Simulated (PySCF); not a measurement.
Ranking problems on computed properties.

Species are written as SMILES; each is one conformer at its optimised geometry, gas phase, non-relativistic unless stated. Electronic properties by PySCF.

Dipoles, sizes and rotational constants follow the conformer. The torsions of the flexible species, by atom-mapped SMILES:
- `[CH3:1][CH2:2][CH2:3][CH2:4][PH2+:5][c:6]1[cH:7][cH:8][cH:9][o:10]1`: C1–C2–C3–C4 -175°, C2–C3–C4–P5 -55°, C3–C4–P5–C6 -164°, C4–P5–C6–C7 -142°
- `[CH2:1]=[CH:2][CH2:3]/[C:4](=[N:5]\[CH3:6])[CH:7]([CH3:8])[CH3:9]`: C1–C2–C3–C4 -118°, C2–C3–C4–N5 94°, C3–C4–C7–C8 -91°
- `[CH3:1][CH2:2][C:3]#[C:4][CH2:5][SiH2:6][CH3:7]`: C4–C5–Si6–C7 60°
- `[F:1][C:2]([F:3])([F:4])[P:5]([SiH3:6])[CH:7]1[CH2:8][CH2:9]1`: F1–C2–P5–Si6 -52°, C2–P5–C7–C8 166°
- `[CH3:1][O:2][c:3]1[cH:4][n-:5][n:6][n:7]1`: C1–O2–C3–C4 180°

The conformers of `CC[SiH2]O[Si@@H](N)N(C)C` and `N[C@@H]1C[C@H]2CCC[C@@H]1C2` aren't listed.

(1) Rank by HOMO–LUMO gap, highest first (PBE0/pcSseg-1 at GFN2-xTB geometries).
A. `CCC#CC[SiH2]C`
B. `FC(F)(F)P([SiH3])C1CC1`
C. `CCCC[PH2+]c1ccco1`
D. `Cc1cccnc1`
E. `C=CC/C(=N\C)C(C)C`
F. `[Si@H](N(C)C)(O[SiH2]CC)N`

(2) Give the two extremes of that set in kcal/mol.

(3) Rank by smallest rotational constant, highest first (GFN2-xTB).
A. `C1(CC1)P([SiH3])C(F)(F)F`
B. `C=CC/C(=N\C)C(C)C`
C. `CCCC[PH2+]C1=CC=CO1`
D. `Cc1cccnc1`
E. `O=[PH2][O-]`
F. `COC1=C[N-]N=N1`

(4) Rank by HOMO energy, highest first (PBE0/pcSseg-1 at GFN2-xTB geometries).
A. `C=CC/C(=N\C)C(C)C`
B. `N[C@@H]1C[C@H]2CCC[C@@H]1C2`
C. `CC[SiH2]O[Si@@H](N)N(C)C`
D. `Cc1cccnc1`
E. `CCC#CC[SiH2]C`
F. `FC(F)(F)P([SiH3])C1CC1`
G. `CCCC[PH2+]c1ccco1`

Results:

(1) A (8.02 eV), B (7.55 eV), F (7.06 eV), D (6.59 eV), E (6.43 eV), C (6.09 eV).

(2) `CCCC[PH2+]c1ccco1`: 141 kcal/mol; `CCC#CC[SiH2]C`: 185 kcal/mol.

(3) E (7.884 GHz), D (1.824 GHz), F (1.742 GHz), B (0.899 GHz), A (0.711 GHz), C (0.411 GHz).

(4) C (-6.21 eV), A (-6.50 eV), B (-6.67 eV), E (-6.89 eV), D (-7.25 eV), F (-7.54 eV), G (-11.26 eV).

Cost: 9 timed runs behind this (PBE0/pcSseg-1 NMR shielding; inputs of 5 to 25 atoms) took 2.2 s to 2.3 min of wall time each (median 52 s), on one thread of various Arm Neoverse and Intel Xeon processors (where recorded). Some hosts were shared with other jobs, which can slow a run.
